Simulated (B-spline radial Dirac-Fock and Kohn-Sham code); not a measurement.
X-ray scattering factor of Db

System: the Db atom, configuration [Rn] 5f14 6d3 7s1 7p1 (an excited configuration).

Input file task.json (cfg lists n, l and occupation; rrms is the nuclear radius in fm):

```json
{"items": [{
  "Z": 105,
  "q": 0,
  "cfg": [[1, 0, 2], [2, 0, 2], [2, 1, 6], [3, 0, 2], [3, 1, 6], [3, 2, 10], [4, 0, 2], [4, 1, 6], [4, 2, 10], [4, 3, 14], [5, 0, 2], [5, 1, 6], [5, 2, 10], [5, 3, 14], [6, 0, 2], [6, 1, 6], [6, 2, 3], [7, 0, 1], [7, 1, 1]],
  "A": 268,
  "rrms": 5.9599,
  "do": ["scatter"],
  "s": [0.0, 0.05, 0.1, 0.15, 0.2, 0.25, 0.3, 0.35, 0.4, 0.45, 0.5, 0.6, 0.7, 0.8, 0.9, 1.0, 1.1, 1.2, 1.4, 1.6, 1.8, 2.0, 2.5, 3.0, 3.5, 4.0, 5.0, 6.0],
  "pz": [0, 0.1, 0.14, 0.2, 0.29, 0.41, 0.59, 0.83, 1.2, 1.7, 2.4, 3.4, 4.9, 7.0, 9.9, 14.0, 20.0, 29.0, 41.0, 58.0, 83.0],
  "hv_scatter": [1000, 8047.8, 10000, 20000, 30000, 100000, 200000, 500000]
}]}
```

Launch: `python xray_run.py task.json out`

The computed values come from a radial finite-basis atomic code: relativistic Hartree-Fock (Dirac-Fock) wave functions, averaged over the configuration. f₀ is the Fourier transform of the spherical electron density, S the Waller-Hartree incoherent function, and s = sin θ/λ.

```csv
s (Å⁻¹),f₀,S
0,105.000,0.000
0.05,103.275,2.142
0.1,99.447,5.738
0.15,94.910,9.239
0.2,90.117,12.541
0.25,85.271,15.636
0.3,80.516,18.501
0.35,75.962,21.181
0.4,71.686,23.730
0.45,67.732,26.168
0.5,64.111,28.491
0.6,57.815,32.807
0.7,52.605,36.771
0.8,48.257,40.455
0.9,44.582,43.864
1,41.431,47.018
1.1,38.686,49.960
1.2,36.251,52.719
1.4,32.025,57.680
1.6,28.367,61.805
1.8,25.129,65.159
2,22.300,67.967
2.5,17.129,73.786
3,14.226,78.719
3.5,12.461,82.852
4,11.021,86.133
5,8.390,90.704
6,6.476,93.779
```

f₀ starts at the number of electrons, 105, and has fallen to half at s ≈ 0.70 Å⁻¹. The sum of ⟨r²⟩ over the electrons is 104.1 bohr². It fixes the forward electron scattering factor, f_e(0) = (a₀/3)Σ⟨r²⟩ = 18.360 Å.
